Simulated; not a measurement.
Values are calculated unless marked as measured or tabulated.
All-electron atom: Cr2+ in [Ar] 3d4.

Level of theory: Dirac Kohn-Sham, PBE, spin-unpolarised, spherical densities, finite nucleus; open shells fill j = l - 1/2 first; Fermi nuclear charge, rms radius 3.6452 fm (a radial shooting solver on a logarithmic mesh with Libxc functionals).

Energy parts (eV):
| part | energy |
|---|---|
| total | -28563.935 |
| kinetic | 28900.795 |
| electron-nucleus | -67756.992 |
| Hartree | 11601.692 |
| exchange-correlation | -1309.431 |

Orbitals (lengths in bohr, moments of r in powers of bohr):
| orbital | occ. | eigenvalue (eV) | <r> | small-component weight |
|---|---|---|---|---|
| 1s1/2 | 2 | -5901.033 | 0.06355 | 7.42e-03 |
| 2s1/2 | 2 | -688.3506 | 0.2929 | 1.33e-03 |
| 2p1/2 | 2 | -587.6706 | 0.2579 | 1.31e-03 |
| 2p3/2 | 4 | -579.0235 | 0.2608 | 1.29e-03 |
| 3s1/2 | 2 | -95.0829 | 0.8977 | 2.82e-04 |
| 3p1/2 | 2 | -67.0953 | 0.9506 | 2.46e-04 |
| 3p3/2 | 4 | -66.0632 | 0.9592 | 2.43e-04 |
| 3d3/2 | 4 | -22.8761 | 1.226 | 1.50e-04 |
| 3d5/2 | 0 | -22.7815 | 1.231 | 1.49e-04 |
| 4s1/2 | 0 | -18.6297 | 2.693 | 4.15e-05 |
| 4p1/2 | 0 | -13.5049 | 3.174 | 3.11e-05 |
| 4p3/2 | 0 | -13.4126 | 3.194 | 3.09e-05 |

The highest occupied level is 3d3/2 at -22.876 eV. The electron density at the nucleus is 1.143e+04 e/bohr^3.

Run time: the run behind this needed 0.09 s of wall time on one thread (processor not recorded).
